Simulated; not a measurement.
Values are calculated unless marked as measured or tabulated.
Li+, configuration [He]. Code: a radial shooting solver on a logarithmic mesh with Libxc functionals. Model: Dirac Kohn-Sham, LDA (Slater exchange, Perdew-Wang correlation), spin-unpolarised, spherical densities, point nucleus.

Normalised radial functions P(r) = r R(r) (large component), r in bohr:

| r | 1s1/2 |
|---|---|
| 0.03133 | 0.2622 |
| 0.03983 | 0.3250 |
| 0.05023 | 0.3973 |
| 0.06335 | 0.4819 |
| 0.08053 | 0.5822 |
| 0.1016 | 0.6900 |
| 0.1291 | 0.8091 |
| 0.1628 | 0.9251 |
| 0.2053 | 1.0322 |
| 0.261 | 1.1203 |
| 0.3292 | 1.1680 |
| 0.4185 | 1.1631 |
| 0.5278 | 1.0954 |
| 0.6656 | 0.9647 |
| 0.8461 | 0.7755 |
| 1.067 | 0.5658 |
| 1.346 | 0.3633 |
| 1.711 | 0.1941 |
| 2.157 | 0.0864 |

1s1/2: eigenvalue -59.596 eV, 0 radial nodes, <r> = 0.585 bohr, 90 % of the charge inside 1.06 bohr.

Run time: the calculation behind this needed 0.02 s of wall time on one thread (processor not recorded).
